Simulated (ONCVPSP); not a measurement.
**Building the ONCV potential for tellurium (PBE, fully relativistic).**

The input file (ONCVPSP 4.0.1):

```
# ATOM AND REFERENCE CONFIGURATION
# atsym  z   nc   nv     iexc    psfile
  Te 52.00    9    2        4      upf
#
#   n    l    f
    1    0    2.00
    2    0    2.00
    2    1    6.00
    3    0    2.00
    3    1    6.00
    3    2   10.00
    4    0    2.00
    4    1    6.00
    4    2   10.00
    5    0    2.00
    5    1    4.00
#
# PSEUDOPOTENTIAL AND OPTIMIZATION
# lmax
    2
#
#   l,   rc,      ep,       ncon, nbas, qcut
    0    1.75    0.00    5    8    3.50
    1    2.20    0.00    4    7    3.80
    2    1.70    0.33    4    7    4.90
#
# LOCAL POTENTIAL
# lloc, lpopt,  rc(5),   dvloc0
    4    5    1.60    1.00
#
# VANDERBILT-KLEINMAN-BYLANDER PROJECTORs
# l, nproj, debl
    0    2    0.70
    1    2    1.20
    2    2    0.40
#
# MODEL CORE CHARGE
# icmod, fcfact, rcfact
    3    2.00    1.60
#
# LOG DERIVATIVE ANALYSIS
# epsh1, epsh2, depsh
   -2.00    5.00    0.02
#
# OUTPUT GRID
# rlmax, drl
    6.00    0.01
#
# TEST CONFIGURATIONS
# ncnf
    4
# nvcnf
#   n    l    f
    2
    5    0    2.00
    5    1    3.00
#
    2
    5    0    2.00
    5    1    2.00
#
    2
    5    0    2.00
    5    1    1.00
#
    2
    5    0    0.00
    5    1    6.00
#
```

Command:

```bash
oncvpspr.x < Te.dat > Te.out
```

Resulting log (shortened: citation, most of the input echo, consistency checks and plot data are left out):

```
[... start of the log left out ...]
         0.00010     0.00272       24.26
         0.00001     0.00027       30.21

Calculating optimized projector #   2

 for l=   1

    Fraction of norm inside rc  0.244714
    Optimizing pswf for qcut=   3.81 a_B^-1,  ecut=   7.24 Ha
    Residual kinetic energy error=  2.28D-03 Ha

    Energy error per electron        Cutoff
         Ha          eV             Ha
         0.01000     0.27211        5.59
         0.00100     0.02721        8.31
         0.00010     0.00272       23.26
         0.00001     0.00027       40.69

   Wellstate for l =  2  n =  5 kap= -3
     eigenvalue =   0.3300
     asymptotic potential =   0.8300
     half-point radius =  4.2635

   Wellstate for l =  2  n =  6 kap= -3
     eigenvalue =   0.7300
     asymptotic potential =   1.2300
     half-point radius =  5.9647

Calculating optimized projector #   1

 for l=   2

    Fraction of norm inside rc  0.063916
    Optimizing pswf for qcut=   4.90 a_B^-1,  ecut=  12.00 Ha

optimize: ERROR ps0norm > uunorm, code will stop
```

The run stopped because the continuity conditions at rc already need more norm inside rc than the all-electron wave has, so norm conservation cannot be met.

The run took about 2.1 s on one core of a shared server CPU.
